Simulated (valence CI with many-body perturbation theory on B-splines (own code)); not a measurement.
## Level structure of Mt LIX

Computed by valence CI with perturbative core correlation (CI+MBPT): five valence electrons over a frozen Dirac-Fock core [Kr] 4d10, radial functions for each j: 7 s, 7 p, 7 d, 7 f, 4 g, 2 h, with the one-electron correlation potential Σ1 (screened to all orders), the two-electron term Σ2, the three-electron term Σ3, Breit, model QED; selected single and double excitations, second order for the rest, scaled by the run's own slope (own B-spline code, finite nucleus).

The last digits are not significant, and no measured levels were compared; by estimate large intervals hold to a few tenths of a per cent, small ones and those within an open d or f shell to about a per cent. Among the levels kept, up to 960 cm⁻¹ of a level comes from second order outside the variational space, and about a tenth of that is noise between levels of different J, which matters for small intervals. Only levels of the ground parity were solved; by the run's estimate the other parity begins above the list, which can be wrong where configurations are misplaced. The start configuration was taken from a lighter ion of the sequence.

Levels 1 to 45 of 192, with energies above the lowest level, (4f5/2^5) J=5/2. "Leading %" is the weight of the configuration and term that name the level; weights of strongly mixed levels are sums over their largest components and can fall short. In the jj column 3d3/2^4 stands for four electrons in 3d with j = 3/2. Lifetimes count E1, E2, E3, M1 and M2 decay at the calculated energies, and are blank where another channel may lead or the interval is too uncertain; long ones can be off by a factor of two.

```csv
No.,Configuration,Term,J,E (cm⁻¹),Leading %,Leading jj,Lifetime
1,4f⁵,⁴G°,5/2,0,34,4f5/2^5 (98 %),
2,4f⁵,⁴G°,7/2,258370,40,4f5/2^4 4f7/2 (98 %),1.60 μs
3,4f⁵,⁶H°,5/2,272000,30,4f5/2^4 4f7/2 (97 %),1.86 μs
4,4f⁵,⁴F°,3/2,280520,39,4f5/2^4 4f7/2 (98 %),3.06 μs
5,4f⁵,⁴D°,1/2,300930,37,4f5/2^4 4f7/2 (97 %),2.40 ms
6,4f⁵,²L°,15/2,305340,30,4f5/2^4 4f7/2 (99 %),
7,4f⁵,²H°,9/2,317700,25,4f5/2^4 4f7/2 (95 %),262 μs
8,4f⁵,²I°,11/2,330620,21,4f5/2^4 4f7/2 (96 %),34.2 ms
9,4f⁵,²K°,13/2,337070,24,4f5/2^4 4f7/2 (96 %),3.87 ms
10,4f⁵,²G°,7/2,357530,22,4f5/2^4 4f7/2 (92 %),38.3 μs
11,4f⁵,²H°,9/2,383040,19,4f5/2^4 4f7/2 (92 %),205 μs
12,4f⁵,²D°,5/2,400800,20,4f5/2^4 4f7/2 (94 %),16.8 μs
13,4f⁵,²H°,11/2,414890,25,4f5/2^4 4f7/2 (92 %),325 μs
14,4f⁵,⁴P°,3/2,422740,26,4f5/2^4 4f7/2 (97 %),90.4 μs
15,4f⁵,⁴D°,7/2,529470,27,4f5/2^4 4f7/2 (92 %),31.7 μs
16,4f⁵,⁶H°,9/2,548730,41,4f5/2^3 4f7/2^2 (95 %),881 ns
17,4f⁵,⁶F°,5/2,561680,34,4f5/2^3 4f7/2^2 (97 %),827 ns
18,4f⁵,⁴M°,15/2,569900,36,4f5/2^3 4f7/2^2 (98 %),1.81 μs
19,4f⁵,⁶F°,7/2,571660,23,4f5/2^3 4f7/2^2 (93 %),1.06 μs
20,4f⁵,⁴F°,3/2,575360,44,4f5/2^3 4f7/2^2 (98 %),1.25 μs
21,4f⁵,⁶H°,11/2,576750,39,4f5/2^3 4f7/2^2 (94 %),1.72 μs
22,4f⁵,²P°,1/2,578240,47,4f5/2^3 4f7/2^2 (96 %),1.20 μs
23,4f⁵,⁴L°,13/2,584320,30,4f5/2^3 4f7/2^2 (95 %),1.98 μs
24,4f⁵,⁴M°,17/2,586980,51,4f5/2^3 4f7/2^2 (100 %),2.57 μs
25,4f⁵,⁴F°,5/2,599890,19,4f5/2^3 4f7/2^2 (93 %),1.33 μs
26,4f⁵,⁴G°,7/2,609570,37,4f5/2^3 4f7/2^2 (96 %),2.37 μs
27,4f⁵,⁶F°,9/2,612860,25,4f5/2^3 4f7/2^2 (92 %),2.18 μs
28,4f⁵,⁴L°,15/2,619770,46,4f5/2^3 4f7/2^2 (98 %),3.86 μs
29,4f⁵,²N°,21/2,620900,46,4f5/2^3 4f7/2^2 (99 %),
30,4f⁵,²N°,19/2,621650,38,4f5/2^3 4f7/2^2 (97 %),1.89 ms
31,4f⁵,⁴P°,3/2,623030,39,4f5/2^3 4f7/2^2 (97 %),2.67 μs
32,4f⁵,⁴H°,9/2,625530,35,4f5/2^3 4f7/2^2 (96 %),3.20 μs
33,4f⁵,²M°,17/2,628700,53,4f5/2^3 4f7/2^2 (99 %),1.96 ms
34,4f⁵,²H°,11/2,630380,25,4f5/2^3 4f7/2^2 (96 %),
35,4f⁵,⁴K°,13/2,630860,29,4f5/2^3 4f7/2^2 (98 %),3.47 μs
36,4f⁵,²K°,13/2,638420,32,4f5/2^3 4f7/2^2 (98 %),5.61 μs
37,4f⁵,⁴I°,9/2,648270,24,4f5/2^3 4f7/2^2 (97 %),2.08 μs
38,4f⁵,⁶F°,11/2,648830,25,4f5/2^3 4f7/2^2 (89 %),2.19 μs
39,4f⁵,⁴G°,5/2,655260,37,4f5/2^3 4f7/2^2 (95 %),4.31 μs
40,4f⁵,²K°,15/2,664810,41,4f5/2^3 4f7/2^2 (98 %),9.25 μs
41,4f⁵,²F°,7/2,668360,25,4f5/2^3 4f7/2^2 (94 %),3.08 μs
42,4f⁵,⁴G°,5/2,676110,42,4f5/2^3 4f7/2^2 (97 %),1.48 μs
43,4f⁵,²H°,11/2,678660,33,4f5/2^3 4f7/2^2 (97 %),
44,4f⁵,⁴H°,7/2,687050,35,4f5/2^3 4f7/2^2 (97 %),5.51 μs
45,4f⁵,²D°,3/2,687280,30,4f5/2^3 4f7/2^2 (98 %),2.87 μs
```

Where two levels of one J and parity lie close, their mixing, g and order are uncertain.

The ionisation energy to 4f⁴ ³H4 of the next ion comes out as 3596.1 eV. All 192 levels together are meant to be complete up to 1556000 cm⁻¹.

Timing: the calculation behind this took 6 min (wall time) on one thread of Intel Xeon at 2.3 GHz. The host was shared, so the time is rough.
